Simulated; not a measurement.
All-electron atom: Mn4+ in [Ar] 3d2 4s1 (not the ground configuration). Method: scalar-relativistic Kohn-Sham, BLYP, spin-polarised, spherical densities, finite nucleus; open shells are filled with parallel spins first; Fermi nuclear charge, rms radius 3.7057 fm; computed with a radial shooting solver on a logarithmic mesh with Libxc functionals.

Unscreened Slater integrals over Kohn-Sham orbitals (cm^-1). They are taken over the spin-up orbitals.

integral,value
"F0(4s,4s)",95230
"F0(4s,3d)",118370
"G2(4s,3d)",13369
"F0(4s,3p)",119600
"G1(4s,3p)",10137
"F0(4s,3s)",120160
"G0(4s,3s)",7407.3
"F0(3d,3d)",217850
"F2(3d,3d)",105080
"F4(3d,3d)",66283
"F0(3d,3p)",223720
"F2(3d,3p)",108670
"G1(3d,3p)",133010
"G3(3d,3p)",82242
"F0(3d,3s)",227690
"G2(3d,3s)",102540
"F0(3p,3p)",231740
"F2(3p,3p)",116820
"F0(3p,3s)",235760
"G1(3p,3s)",156750
"F0(3s,3s)",240170

Derived for the open shells (J is the average intra-shell exchange parameter used in DFT+U). 3d: Racah B = F2/49 - 5 F4/441 = 1393 cm^-1, C = 35 F4/441 = 5261 cm^-1, C/B = 3.78, F4/F2 = 0.631, J = (F2 + F4)/14 = 12240 cm^-1.

The calculation behind this needed 0.14 s of wall time on one thread (processor not recorded).
